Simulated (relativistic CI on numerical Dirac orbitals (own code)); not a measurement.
Calculated at this level of theory: Dirac-Coulomb-Breit CI, KLI orbitals optimised for each configuration, model QED (radiative potential, 1s self-energy scaled to tabulated hydrogen-like ionisation energies), unscaled Slater integrals (own radial code, finite nucleus).

The strongest absorption lines from the ground level of an ion, among the configurations computed and to levels below about 93 eV (vacuum wavelength in nm, gf): 13.651 (0.035), 14.191 (0.024), 14.444 (0.016), 14.557 (0.03), 15.341 (0.32), 15.360 (0.19).

Question: Which ion is it?
A. At XIV
B. Fr XVI
C. Ac XVIII
D. Tl X

Answer: A. At XIV has 72 electrons and the ground level 5s2.5p6.5d4 3P_0; the strongest line goes to 5s2.5p6.5d3.6p 3D°_1. The pattern of lines fixes the number of electrons, and along that sequence the line energies rise steadily with the charge (about as its square where n changes within one kind of shell, about linearly where n is kept but much faster in heavy ions where fine structure, which grows about as Z⁴, sets the gap, and irregularly where shells cross), which fixes Z. Configurations outside the model, such as inner-shell arrays, can give stronger lines. At this charge energies of transitions that change n are usually good to better than 1 %, and those within a shell (Δn = 0) to a few per cent. Terms inside the open d or f shell come out 10 to 20 % too wide with unscaled integrals. Levels and lines within the n = 5 or 6 shells can be off by up to 10 % or somewhat more, and those that change n by about 2 %, since core polarisation is missing.

LS names give the leading component of a level, which can be under half, so a name can repeat, a term be missing and a line seem to break the LS rules.

Time and hardware: the calculation behind this needed 3.4 s of wall time on one thread of Arm Neoverse N1. The host was shared, so the time is rough.
